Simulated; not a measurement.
Molecule: methyl (Z)-3-fluoroprop-2-enoate, C4H5FO2, net charge 0, singlet state. 
Structure (B3LYP-D3(BJ)/def2-TZVP minimum search):
```
C
O 1 1.2086
O 1 1.3430 2 123.75
C 3 1.4353 1 115.50 2 0.00
H 4 1.0861 3 105.43 1 180.00
H 4 1.0893 5 110.71 3 -119.49
H 4 1.0893 5 110.71 6 -121.01
C 1 1.4742 2 122.51 3 -180.00
C 8 1.3280 1 129.16 2 180.00
F 9 1.3311 8 124.89 1 0.00
H 8 1.0805 9 116.67 10 -180.00
H 9 1.0831 8 123.24 11 0.00
```
Charge 0, spin multiplicity 1.

Atomisation energy built up term by term with the program (kcal/mol; UHF references for open shells; valence terms freeze the core; atomic spin-orbit terms are left out). Basis-set limits of correlation are two-point, X^-3; Hartree-Fock from the larger set.

| term | basis | kcal/mol |
|---|---|---|
| Hartree-Fock | cc-pVQZ | 868.87 |
| CCSD correlation | CBS(cc-pVTZ,cc-pVQZ) | 340.74 |
| (T) | CBS(cc-pVTZ,cc-pVQZ) | 28.51 |
| core correlation | cc-pwCVTZ | 5.14 |
| scalar relativity (X2C) | cc-pVTZ-DK against cc-pVTZ | -1.30 |
| sum: De |  | 1242.0 |

(T) makes 2.3 % of the CCSD(T) atomisation energy; under 5 % is typical of single-reference molecules.
